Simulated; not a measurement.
# Which isomer of F2H2S2Si gives these data?

These gas-phase data were calculated for one isomer of F2H2S2Si at PBE0-D4/def2-SVP (harmonic, unscaled wavenumbers; equilibrium rotational constants with average atomic masses):

```
rotational constants            : 2.79, 1.903, 1.574 GHz
all wavenumbers above 1500 cm⁻¹ : 2716, 2708
```

Candidates:

(1) `F[SiH](F)SS`, a singlet
(2) `F[Si](F)(S)S`, a singlet

**Question.** Assign the data to one candidate and say why.

**Answer.** Candidate (2). No mode falls between 2000 and 2380 cm⁻¹, where the Si–H stretch of (1) would stand.

The same quantities for all candidates:

|  | rotational constants (GHz) | wavenumbers above 1500 cm⁻¹ | E above the lowest, PBE0-D4/def2-SVP (kcal/mol) |
| --- | --- | --- | --- |
| (1) | 4.515, 1.547, 1.263 | 2683, 2333 | 27.4 |
| (2) | 2.79, 1.903, 1.574 | 2716, 2708 | 0.0 |

Harmonic stretches to hydrogen usually lie a few per cent above observed fundamentals. Each candidate is one conformer. Programs: an electronic-structure code.

Time and hardware: 4 timed runs behind this (inputs of 7 atoms) took 16 to 63 s of wall time each, on 2 threads of Arm Neoverse V1. Launch command: `dft run input.yaml --threads 2 --pin off --max-ram 5220MiB --events-out events.jsonl --progress --plain --runs-dir runs`. The hosts were shared, and the program was a development build.
